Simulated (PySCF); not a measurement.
# Nuclear quadrupole coupling in Cu(hfac)(C2H4)

Species: Cu(hfac)(C2H4), C7H5CuF6O2 (singlet state).
Z-matrix (Å and degrees, PBE0-D3(BJ)/def2-SVP geometry), rows numbered from 1:
```
Cu
O   1  1.9554
C   2  1.2531  1  122.79
C   3  1.5366  2  113.21  1   179.01
F   4  1.3280  3  110.35  2    49.30
F   4  1.3325  3  109.51  2   -69.66
F   4  1.3323  3  112.75  2   170.24
C   3  1.3992  2  128.52  1     0.74
C   8  1.4035  3  122.55  2     2.18
C   9  1.5404  8  116.14  3   175.93
F  10  1.3215  9  111.38  8   169.92
F  10  1.3344  9  110.93  8    49.04
F  10  1.3353  9  109.97  8   -69.94
O   9  1.2493  8  128.47  3    -2.35
H   8  1.0883  3  118.74  2  -179.13
C   1  2.0139  2  112.84  3   176.83
C  16  1.3799  1   70.01  2  -179.60
H  16  1.0952  1  106.28 17   117.97
H  16  1.0951  1  106.41 17  -117.96
H  17  1.0952  1  106.47 16   117.93
H  17  1.0953  1  106.35 16  -117.96
```

Field gradients from the PBE0/pcSseg-1 (pcSseg-2 on Cu) density (PySCF, non-relativistic), principal values in atomic units, ordered |Vxx| ≤ |Vyy| ≤ |Vzz|:

```json
{"atom": "Cu1", "Vxx": "0.1013", "Vyy": "0.4586", "Vzz": "-0.5599"}
{"atom": "O2", "Vxx": "0.3333", "Vyy": "1.0592", "Vzz": "-1.3925"}
{"atom": "O14", "Vxx": "0.4342", "Vyy": "1.0176", "Vzz": "-1.4518"}
```

Problem. Find the asymmetry η = (Vxx − Vyy)/Vzz and the couplings χ = eQV/h (234.96 MHz × Q in barn × V in au), with Q(63Cu) = −0.22 b, Q(17O) = −0.0256 b.

Solution. 
| atom | environment | nucleus | η | χzz (MHz) | χxx (MHz) | χyy (MHz) |
| --- | --- | --- | --- | --- | --- | --- |
| Cu1 | copper bonded to 2 C and 2 O | 63Cu | 0.64 | 28.94 | -5.23 | -23.71 |
| O2 | oxygen bonded to C and Cu | 17O | 0.52 | 8.38 | -2.00 | -6.37 |
| O14 | oxygen bonded to C and Cu | 17O | 0.40 | 8.73 | -2.61 | -6.12 |

Problem. What is Vzz at Cu1 in SI units (1 au = 9.71736 × 10²¹ V/m²)?

Solution. -0.5599 au = -5.440 × 10²¹ V/m².

Were the hydrogens deuterons (Q(2H) = 0.00286 b), χzz would run from 201 kHz (H21, H18, H20 and H19) to 205 kHz (H15).

Isolated species at its PBE0-D3(BJ)/def2-SVP geometry, gas phase. These gradients aren't converged with respect to the basis. Field gradients at transition-metal nuclei can change strongly with the functional.

The run behind these numbers computed NMR shieldings as well. On Intel Xeon 6975P-C, 2 threads, shared host, this took 99 s wall, 3.7 min CPU (with the writing of density and orbital grids) and 3.4 GiB of memory at its peak.
